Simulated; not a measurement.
Isolated molecules relaxed with PBE0-D4/def2-TZVP; ΔE leaves out vibrations. CBS: MP2 limit from def2 TZ/QZ plus the TZ coupled-cluster correction, frozen cores. This one scheme is used for every species. For Se outer-core shells are correlated without core-valence functions, which leaves a few kJ/mol of doubt a bond. Scalar relativity is left out up to krypton. Each species was taken in one conformer, which may not be the lowest.

Reaction (ligand exchange at a B–C bond): `CBC=[Se]` + PH₃ → `CBP` + `C=[Se]`

`CBC=[Se]`:

Z-matrix (Å, degrees):
```
C
B 1 1.566
H 1 1.099 2 107.0
H 1 1.093 2 111.7 3 -115.5
H 1 1.091 2 114.5 3 119.5
C 2 1.528 1 123.3 3 -106.9
Se 2 2.549 1 115.2 3 -155.5
H 2 1.201 1 120.1 3 70.4
H 6 1.087 2 135.8 1 88.4
```

PH₃:

Z-matrix (Å, degrees):
```
P
H 1 1.420
H 1 1.420 2 93.1
H 1 1.420 2 93.1 3 93.3
```

`CBP`:

```xyz
9

C    -1.217    0.123   -0.380
B     0.327   -0.029   -0.513
P     1.414   -0.744    0.841
H    -1.735   -0.394   -1.195
H    -1.459    1.186   -0.522
H    -1.645   -0.194    0.572
H     0.861    0.199   -1.562
H     2.588    0.034    0.743
H     0.866   -0.180    2.015
```

`C=[Se]`:

```xyz
4

C    -0.132    0.033    0.062
Se    1.407   -0.349   -0.658
H    -0.890    0.598   -0.475
H    -0.385   -0.282    1.071
```

```
   species  CCSD(T)/def2-SVP energy (Eh)
`CBC=[Se]`                   -2503.41450
       PH₃                    -342.52849
     `CBP`                    -407.03930
  `C=[Se]`                   -2438.90276
```

Task: Work out ΔE.

Result: ΔE = (-407.03930) + (-2438.90276) − (-2503.41450) − (-342.52849) = 0.00093 Eh = +0.03 eV. CCSD(T)/CBS gives +0.02 eV.

Largest T1 diagnostic among the species: 0.018.

Leaving LDA and LC-ωPBE aside and taking each functional with its dispersion term where it has one, the values, not all of them listed here, spread over 0.12 eV, from ωB97X-V to BLYP-D4. LDA lies +0.08 eV from PBE without D4. From r2SCAN to r2SCAN0 (25 % exact exchange), in def2-TZVPP and without D4, ΔE moves by −0.04 eV.

Wall-clock times of runs on species here (4 to 9 atoms): CCSD(T)/def2-SVP single point (4 runs), 0.2 to 8 s each; PBE0-D4/def2-TZVPP single point (4 runs), 0.55 to 4.2 s each; LC-wPBE/def2-TZVPP single point (3 runs), 0.65 to 3.8 s each; wB97X-V/def2-TZVPP single point (4 runs), 1.4 to 12 s each; CCSD(T)/def2-TZVPP single point (4 runs), 1 s to 2.7 min each; PBE0-D4/def2-TZVP vibrational analysis (4 runs), 8.5 s to 3.2 min each. They ran on 2 to 4 threads of Arm Neoverse V1 or Intel Xeon Platinum 8375C (where recorded). Some hosts were shared, and the program was a development build.
